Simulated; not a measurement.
Species: Os3+. Configuration: [Kr] 4d10 4f14 5s2 5p5.75 5d5 6p0.25 (fractional occupations, a model configuration). Calculated with a radial shooting solver on a logarithmic mesh with Libxc functionals: Dirac Kohn-Sham, exchange-only B88, spin-unpolarised, spherical densities, finite nucleus; open shells are shared between the two j in proportion to 2j + 1; Fermi nuclear charge, rms radius 5.4126 fm.

X-ray form factor f0, the Fourier transform of the density (f0(0) = 73):

sin(theta)/lambda (1/angstrom)  f0 (electrons)
0.05                                    72.296
0.1                                     70.334
0.15                                    67.476
0.2                                     64.121
0.25                                    60.584
0.3                                     57.080
0.4                                     50.599
0.5                                     45.029
0.6                                     40.289
0.8                                     32.632
1                                       26.744
1.25                                    21.457
1.5                                     18.048
2                                       14.239

Run time: the run behind this took 0.15 s on one thread (processor not recorded).
